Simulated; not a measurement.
All-electron atom: At+ in [Hg] 6p4.

All-electron calculation, Dirac Kohn-Sham, PBE, spin-unpolarised, spherical densities, finite nucleus; open shells fill j = l - 1/2 first; Fermi nuclear charge, rms radius 5.5391 fm. Program: a radial shooting solver on a logarithmic mesh with Libxc functionals.

Energy parts (eV):
part                       energy
total                  -623663.75
kinetic                 735266.08
electron-nucleus      -1585252.71
Hartree                 237624.54
exchange-correlation    -11301.66

Orbitals (lengths in bohr, moments of r in powers of bohr; r(max) is where P^2 peaks; r(90%) holds 90 % of the orbital's charge):
[
 {"orbital": "1s1/2", "occ.": "2", "eigenvalue (eV)": "-95679.61", "r(90%)": "0.0281", "r(max)": "0.009301", "<r>": "0.01529", "<r^2>": "0.0003254"},
 {"orbital": "2s1/2", "occ.": "2", "eigenvalue (eV)": "-17337.50", "r(90%)": "0.100", "r(max)": "0.05456", "<r>": "0.06359", "<r^2>": "0.004856"},
 {"orbital": "2p1/2", "occ.": "2", "eigenvalue (eV)": "-16682.18", "r(90%)": "0.0872", "r(max)": "0.03964", "<r>": "0.05196", "<r^2>": "0.003395"},
 {"orbital": "2p3/2", "occ.": "4", "eigenvalue (eV)": "-14082.49", "r(90%)": "0.0995", "r(max)": "0.04771", "<r>": "0.06126", "<r^2>": "0.004571"},
 {"orbital": "3s1/2", "occ.": "2", "eigenvalue (eV)": "-4235.831", "r(90%)": "0.244", "r(max)": "0.1536", "<r>": "0.1653", "<r^2>": "0.03142"},
 {"orbital": "3p1/2", "occ.": "2", "eigenvalue (eV)": "-3936.923", "r(90%)": "0.235", "r(max)": "0.1428", "<r>": "0.1559", "<r^2>": "0.02844"},
 {"orbital": "3p3/2", "occ.": "4", "eigenvalue (eV)": "-3350.889", "r(90%)": "0.259", "r(max)": "0.1590", "<r>": "0.1728", "<r^2>": "0.03470"},
 {"orbital": "3d3/2", "occ.": "4", "eigenvalue (eV)": "-2860.994", "r(90%)": "0.233", "r(max)": "0.1231", "<r>": "0.1498", "<r^2>": "0.02633"},
 {"orbital": "3d5/2", "occ.": "6", "eigenvalue (eV)": "-2737.745", "r(90%)": "0.239", "r(max)": "0.1275", "<r>": "0.1548", "<r^2>": "0.02801"},
 {"orbital": "4s1/2", "occ.": "2", "eigenvalue (eV)": "-1003.838", "r(90%)": "0.521", "r(max)": "0.3440", "<r>": "0.3632", "<r^2>": "0.1490"},
 {"orbital": "4p1/2", "occ.": "2", "eigenvalue (eV)": "-872.2837", "r(90%)": "0.527", "r(max)": "0.3409", "<r>": "0.3632", "<r^2>": "0.1503"},
 {"orbital": "4p3/2", "occ.": "4", "eigenvalue (eV)": "-725.9408", "r(90%)": "0.576", "r(max)": "0.3733", "<r>": "0.3983", "<r^2>": "0.1802"},
 {"orbital": "4d3/2", "occ.": "4", "eigenvalue (eV)": "-511.9101", "r(90%)": "0.595", "r(max)": "0.3632", "<r>": "0.4000", "<r^2>": "0.1847"},
 {"orbital": "4d5/2", "occ.": "6", "eigenvalue (eV)": "-484.6158", "r(90%)": "0.610", "r(max)": "0.3729", "<r>": "0.4110", "<r^2>": "0.1948"},
 {"orbital": "4f5/2", "occ.": "6", "eigenvalue (eV)": "-205.7417", "r(90%)": "0.653", "r(max)": "0.3254", "<r>": "0.4149", "<r^2>": "0.2044"},
 {"orbital": "4f7/2", "occ.": "8", "eigenvalue (eV)": "-199.2477", "r(90%)": "0.662", "r(max)": "0.3298", "<r>": "0.4208", "<r^2>": "0.2102"},
 {"orbital": "5s1/2", "occ.": "2", "eigenvalue (eV)": "-194.0055", "r(90%)": "1.12", "r(max)": "0.7374", "<r>": "0.7896", "<r^2>": "0.6980"},
 {"orbital": "5p1/2", "occ.": "2", "eigenvalue (eV)": "-146.9638", "r(90%)": "1.20", "r(max)": "0.7677", "<r>": "0.8349", "<r^2>": "0.7844"},
 {"orbital": "5p3/2", "occ.": "4", "eigenvalue (eV)": "-117.1681", "r(90%)": "1.32", "r(max)": "0.8421", "<r>": "0.9205", "<r^2>": "0.9537"},
 {"orbital": "5d3/2", "occ.": "4", "eigenvalue (eV)": "-50.1637", "r(90%)": "1.64", "r(max)": "0.9500", "<r>": "1.102", "<r^2>": "1.393"},
 {"orbital": "5d5/2", "occ.": "6", "eigenvalue (eV)": "-46.2473", "r(90%)": "1.69", "r(max)": "0.9779", "<r>": "1.139", "<r^2>": "1.489"},
 {"orbital": "6s1/2", "occ.": "2", "eigenvalue (eV)": "-27.3380", "r(90%)": "2.78", "r(max)": "1.710", "<r>": "1.930", "<r^2>": "4.186"},
 {"orbital": "6p1/2", "occ.": "2", "eigenvalue (eV)": "-16.6165", "r(90%)": "3.35", "r(max)": "1.956", "<r>": "2.280", "<r^2>": "5.897"},
 {"orbital": "6p3/2", "occ.": "2", "eigenvalue (eV)": "-13.3033", "r(90%)": "3.80", "r(max)": "2.203", "<r>": "2.580", "<r^2>": "7.556"}
]

The highest occupied level is 6p3/2 at -13.303 eV. For comparison, the ionisation energy in NIST's Atomic Spectra Database is 17.88 eV (semi-empirical). In exact Kohn-Sham theory the highest level is minus the ionisation energy, but local and semilocal functionals leave it too shallow, through self-interaction and a potential that decays too fast; potentials with the right tail come closer. The density falls to 0.001 e/bohr^3 at r = 4.30 bohr. The electron density at the nucleus is 3.504e+06 e/bohr^3. Summed over all electrons, <r^2> = 63.27 bohr^2, which gives a Langevin (diamagnetic) susceptibility term of -50.1 x 10^-6 cm^3/mol.

Beside tabulated values, note that spin-unpolarised runs miss the spin-polarisation part of the exchange energy of open shells.

The calculation behind this took 0.23 s of wall time on one thread (processor not recorded).
